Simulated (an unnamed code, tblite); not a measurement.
Removing and adding an electron: HfCp2(NCS)2 (C₁₂H₁₀HfN₂S₂). Charge 0, multiplicity 1. Geometry: PBE-D4/def2-SVP. The unnamed code, gas phase; energy differences of separate SCF runs; the oxidised species was run as a doublet alone; the reduced species was run as a doublet alone.

Cartesian coordinates in Å:
```
Hf 0.118 0.023 -0.178
C -0.124 -1.388 1.905
C 1.274 -1.181 1.725
C 1.671 -1.871 0.537
C 0.521 -2.496 -0.016
C -0.597 -2.184 0.816
H -0.728 -1.014 2.741
H 1.934 -0.600 2.382
H 2.683 -1.891 0.115
H 0.490 -3.084 -0.940
H -1.630 -2.522 0.660
C -2.068 0.880 0.749
C -2.085 1.205 -0.636
C -1.058 2.167 -0.878
C -0.421 2.454 0.364
C -1.030 1.651 1.370
H -2.744 0.179 1.255
H -2.753 0.775 -1.392
H -0.796 2.598 -1.852
H 0.415 3.147 0.512
H -0.771 1.649 2.436
N 1.973 0.945 -0.453
C 3.053 1.489 -0.530
S 4.471 2.206 -0.633
N -0.263 -0.615 -2.131
C -0.568 -1.004 -3.238
S -0.967 -1.516 -4.692
```

In the def2 sets Hf takes a core potential; there is no spin–orbit coupling. The xTB rows come from tblite. LC-ωPBE has ω = 0.4 bohr⁻¹. Single mean-field runs in def2-TZVP are fitted with def2-universal-jkfit. HOMO above LUMO, or a gap near zero within one spin, warns that the state may not be the lowest or that an electron is smeared out.

Task: Estimate orbital energies and vertical ionisation energies and electron affinities at: GFN1-xTB; GFN2-xTB; PBE-D4/def2-TZVP; PBE0-D4/def2-TZVP; LC-ωPBE/def2-TZVP.

Result: 
```csv
level,−HOMO (eV),vertical IE (eV),−LUMO (eV),vertical EA (eV),HOMO–LUMO gap (eV),IE − EA (eV),remarks
GFN1-xTB,10.70,12.90,9.01,6.67,1.68,6.23,–
GFN2-xTB,10.41,12.29,8.01,6.18,2.40,6.12,–
PBE-D4/def2-TZVP,5.69,7.60,2.91,1.07,2.78,6.54,"HOMO above zero (-1 doublet), gap within one spin near zero (+1 doublet)"
PBE0-D4/def2-TZVP,6.71,8.03,2.20,1.04,4.51,6.99,HOMO above zero (-1 doublet)
LC-ωPBE/def2-TZVP,9.15,8.67,0.27,1.03,8.88,7.63,–
```

   A HOMO above zero means that the electron is unbound at that level or that self-interaction error raises the level; the energy of removing that electron tells which. Raw xTB energy differences between charge states are shifted by several eV; the methods need an empirical correction for them. Sets without diffuse functions give affinities that are too small.

Wall-clock times with 27 atoms in the input: PBE-D4/def2-TZVP single point in the unnamed code (3 runs), 4.1 to 7 s each on one NVIDIA H100 GPU, with 2 threads; LC-wPBE/def2-TZVP single point in the unnamed code (3 runs), 4 to 11 s each on one NVIDIA H100 GPU, with 2 threads; PBE0-D4/def2-TZVP single point in the unnamed code (3 runs), 4.3 to 12 s each on one NVIDIA H100 GPU, with 2 threads. They ran on 2 threads of AMD EPYC 7R13, plus one NVIDIA H100 GPU. The times give a sense of scale, and aren't a controlled comparison. The hosts and some GPUs were shared, so the times are rough. The unnamed code was a development build.
